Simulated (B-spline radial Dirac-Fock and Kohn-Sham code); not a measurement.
**Magnetic form factor of the 4f shell of Th⁴³⁺**

System: thorium as Th⁴³⁺ in the configuration [Kr] 4d10 4f1.

These are calculated numbers from a B-spline atomic structure program; the model is Dirac-Fock orbitals of the configuration average with a finite nucleus. ⟨j_K⟩ is the integral of the 4f radial density with the spherical Bessel function j_K(4πsr), s = sin θ/λ.

Hund's rules give S = 1/2, L = 3, J = 5/2 for 4f1, so g = 0.857, and the dipole approximation is F = ⟨j0⟩ + C₂⟨j2⟩ with C₂ = (2 − g)/g = 1.333.

```
s (Å⁻¹)    ⟨j0⟩    ⟨j2⟩    ⟨j4⟩    ⟨j6⟩  F (dipole)
      0  1.0000  0.0000  0.0000  0.0000      1.0000
   0.04  0.9987  0.0005  0.0000  0.0000      0.9994
   0.05  0.9980  0.0008  0.0000  0.0000      0.9991
   0.07  0.9961  0.0016  0.0000  0.0000      0.9982
   0.08  0.9949  0.0020  0.0000  0.0000      0.9976
   0.11  0.9904  0.0038  0.0000  0.0000      0.9955
   0.14  0.9845  0.0062  0.0000  0.0000      0.9928
   0.17  0.9773  0.0091  0.0000  0.0000      0.9893
   0.22  0.9622  0.0150  0.0001  0.0000      0.9822
   0.27  0.9436  0.0223  0.0002  0.0000      0.9733
   0.34  0.9119  0.0346  0.0005  0.0000      0.9580
   0.43  0.8627  0.0533  0.0012  0.0000      0.9338
   0.55  0.7848  0.0819  0.0030  0.0001      0.8940
   0.69  0.6815  0.1178  0.0068  0.0002      0.8385
   0.87  0.5403  0.1620  0.0151  0.0009      0.7563
    1.1  0.3662  0.2062  0.0313  0.0029      0.6410
   1.39  0.1850  0.2318  0.0581  0.0085      0.4941
```

Radial moments of the shell: ⟨r²⟩ = 0.1079, ⟨r⁴⟩ = 0.01836, ⟨r⁶⟩ = 0.004537 in powers of bohr.
